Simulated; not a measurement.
Reaction (formal exchange of groups at a B–O bond): `CB(O)OCF` + `FC(F)[SiH3]` → `CB(O)[SiH3]` + `FCOC(F)F`

Calculated with an electronic-structure code (gas phase, PBE0-D4/def2-TZVP geometries, no zero-point term in ΔE). CCSD(T)/CBS is the MP2 limit (def2-TZVPP, def2-QZVPP) plus CCSD(T) − MP2 in def2-TZVPP, frozen cores. Functionals use def2-TZVPP. B3LYP here is the variant with VWN-RPA as its local correlation; programs differ in this. HSE06 is defined as in plane-wave codes. One conformer a species, not always the lowest.

Q: Is it downhill or uphill in electronic energy at CCSD(T)/CBS, and by how much? (Best estimate.)

A: Computed: Uphill: ΔE = +1.48 eV.

Q: What do these levels give: LDA (SPW92), BLYP-D4, r2SCAN-D4, HSE06-D4, ωB97X-V, PBE, BLYP, B3LYP, CAM-B3LYP, HF/def2-SVP, CCSD/def2-SVP, CCSD/CBS(def2)? (An estimate is asked.)

A: Computed: LDA (SPW92) 1.31, BLYP-D4 1.49, r2SCAN-D4 1.41, HSE06-D4 1.35, ωB97X-V 1.41, PBE 1.33, BLYP 1.48, B3LYP 1.49, CAM-B3LYP 1.50, HF/def2-SVP 1.46, CCSD/def2-SVP 1.39, CCSD/CBS(def2) 1.50 eV.

Largest T1 diagnostic among the species: 0.013.

At CCSD(T), def2-SVP lies −0.12 eV from the extrapolated value and def2-TZVPP −0.06 eV. From BLYP to BHLYP (50 % exact exchange), in def2-TZVPP and without D4, ΔE moves by +0.03 eV.

Wall-clock times of runs on species here (8 to 12 atoms): BLYP-D4/def2-TZVPP single point (4 runs), 1.3 to 3.1 s each; CCSD(T)/def2-TZVPP single point (4 runs), 49 s to 4.9 min each. They ran on 2 to 4 threads of various AMD EPYC, Arm Neoverse and Intel Xeon processors (where recorded). Some hosts were shared with other jobs. The program was a development build.
